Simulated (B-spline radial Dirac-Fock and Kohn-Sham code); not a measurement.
Method: Dirac-Fock ΔSCF + Breit + QED. Computed with a B-spline atomic structure program. Correlation energy is missing from these numbers.

**Question.** Identify the element and charge state from the binding energies below (tabulated ground configuration; the least bound level is included).

```tsv
level	binding energy (eV)
K	105061.1
L1	24377.7
L2	23727.4
L3	20936.4
M1	9832.9
M2,3	9120.5
```

**Answer.** Rn⁷²⁺: Z = 86 with 14 electrons, [Ne] 3s2 3p2. The hydrogen-like estimate √(E/Ry) = 87.9 for the K level lies 1.9 above Z (screening lowers it, relativity raises it); the outermost level, at 9120.5 eV, points to the charge.

**Question.** Identify the element and charge state from the binding energies below (tabulated ground configuration; the least bound level is included).

```tsv
level	binding energy (eV)
K	69054.1
M1	4301.0
M2	4062.4
M3	3779.6
M5	3325.4
N2	1834.6
N3	1748.0
```

**Answer.** Ta³⁷⁺: Z = 73 with 36 electrons, [Ar] 3d10 4s2 4p6. The hydrogen-like estimate √(E/Ry) = 71.2 for the K level lies 1.8 below Z (screening lowers it, relativity raises it); the outermost level, at 1748.0 eV, points to the charge.

**Question.** Identify the element and charge state from the binding energies below (tabulated ground configuration; the least bound level is included).

```
level  binding energy (eV)
   1s             150611.1
   2s              37508.3
   2p              33112.0
```

**Answer.** Es⁹²⁺: Z = 99 with 7 electrons, [He] 2s2 2p3. The hydrogen-like estimate √(E/Ry) = 105.2 for the K level lies 6.2 above Z (screening lowers it, relativity raises it); the outermost level, at 33112.0 eV, points to the charge.

**Question.** An atom or ion in its tabulated ground configuration has these computed binding energies (the last is its least bound level). Which is it?

| level | binding energy (eV) |
| --- | --- |
| 1s | 23164.5 |
| 2s | 4255.2 |
| 2p1/2 | 3999.2 |
| 2p3/2 | 3868.5 |
| 3p1/2 | 1346.0 |
| 3p3/2 | 1318.0 |
| 3d | 1179.4 |

**Answer.** Ru²⁴⁺: Z = 44 with 20 electrons, [Ar] 3d2. The hydrogen-like estimate √(E/Ry) = 41.3 for the K level lies 2.7 below Z (screening lowers it, relativity raises it); the outermost level, at 1179.4 eV, points to the charge.

**Question.** Identify the element and charge state from the binding energies below (tabulated ground configuration; the least bound level is included).

```
level  binding energy (eV)
   L1              26199.0
   M1               8484.6
   M2               8098.8
   M5               6236.9
   N1               3725.0
   N2               3548.3
   N5               2874.6
```

**Answer.** Am⁴⁹⁺: Z = 95 with 46 electrons, [Kr] 4d10.
